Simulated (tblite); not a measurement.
Compound: C₅H₇O₂S (doublet state).
Cartesian coordinates in Å at the GFN2-xTB level; atoms count from 1:
```xyz
15
C5H7O2S angstrom
C     -3.0404    0.0331   -0.3392
C     -1.8371    0.2824    0.2617
C     -0.6555    0.5169   -0.3997
S      0.8294    0.7940    0.5229
O      0.4905    1.0005    1.9061
O      1.6253    1.7843   -0.1524
C      1.6593   -0.7984    0.3745
C      2.7315   -0.9017   -0.3773
H     -3.1286   -0.0057   -1.4114
H     -3.9329   -0.1204    0.2393
H     -1.7770    0.3224    1.3422
H     -0.5499    0.5342   -1.4688
H      1.2029   -1.5873    0.9453
H      3.0994   -0.0249   -0.8859
H      3.2787   -1.8216   -0.5074
```

Method: GFN2-xTB as coded in tblite; computed harmonic values from a numerical Hessian at the method's own geometry, unscaled. The method is semi-empirical: single wavenumbers can be off by several per cent or more. One conformer, not necessarily the lowest. Open shells enter through the occupations alone, without spin polarisation, and single modes of such species can be off by tens of per cent.

Harmonic wavenumbers (cm⁻¹): 41.1, 64.9, 129.3, 151.2, 207.8, 228.2, 328.4, 339.9, 362.1, 462.6, 479.4, 504.5, 582.5, 629.8, 677.2, 761.5, 809.3, 897.5, 947.5, 954.5, 994.5, 1012.3, 1093.4, 1141.7, 1178.0, 1235.5, 1253.6, 1286.0, 1361.5, 1415.3, 1480.5, 1679.3, 3062.5, 3084.1, 3110.5, 3111.3, 3124.2, 3126.4, 3154.6.

A = 3130, B = 1146, C = 1035 MHz; mass 131.017 u (most abundant isotopes); point group C1, symmetry number 1; spin multiplicity 2.

Question: What is the zero-point energy?

Answer: ½Σν̃ = 23232 cm⁻¹ = 66.42 kcal/mol.

Question: What is S at 350 K and 1 bar for an ideal gas of classical rigid rotors and harmonic oscillators?

Answer: Translation 41.35, rotation 29.33, vibration 32.14, spin (R ln 2) 1.38: S = 104.2 cal/(mol K).

Question: And Cp and H(350 K) − H(0)?

Answer: Cp = 40.15 cal/(mol K), of which vibrations give 32.20 (their classical limit is 39 R = 77.5); H(350 K) − H(0) = 8.62 kcal/mol without the zero-point energy, 5.84 from vibrations.

Question: How do the functions run with temperature in this model?

Answer: 
| T (K) | S (cal/(mol K)) | Cp (cal/(mol K)) | H − H(0) (kcal/mol) | G − H(0) (kcal/mol) | ln q(vib) |
| --- | --- | --- | --- | --- | --- |
| 50 | 59.8 | 12.7 | 0.50 | -2.49 | 0.58 |
| 100 | 70.2 | 17.9 | 1.27 | -5.75 | 1.71 |
| 298.15 | 98.1 | 36.0 | 6.64 | -22.60 | 6.53 |
| 373.15 | 106.8 | 41.9 | 9.57 | -30.29 | 8.33 |
| 500 | 120.3 | 50.0 | 15.42 | -44.71 | 11.31 |
| 750 | 142.7 | 60.5 | 29.36 | -77.68 | 16.81 |
| 1000 | 161.1 | 67.1 | 45.37 | -115.73 | 21.78 |

q(vib) and H(0) count from the zero-point level.

Question: Blend soft modes into free rotors: weight 1/[1 + (100 cm⁻¹/ν̃)⁴] for the oscillator and the rest for a rotor with moment μB/(μ + B), μ = h/(8π²ν), B = 10⁻⁴⁴ kg m². What vibrational entropy results?

Answer: 29.38 cal/(mol K) in place of 32.14, which changes −T·S at 350 K by +0.97 kcal/mol.

Hindered rotation and anharmonicity are outside this model. Other conformers, if any are populated, would add a mixing term that is left out. The structure is chiral; the term R ln 2 for an equal mix with its mirror image is left out.

The GFN2-xTB harmonic vibrations run behind this (15 atoms in its input) needed 0.49 s on one thread of Arm Neoverse V1, with a peak memory of 0.18 GiB. The host was shared with other jobs, which can slow a run.
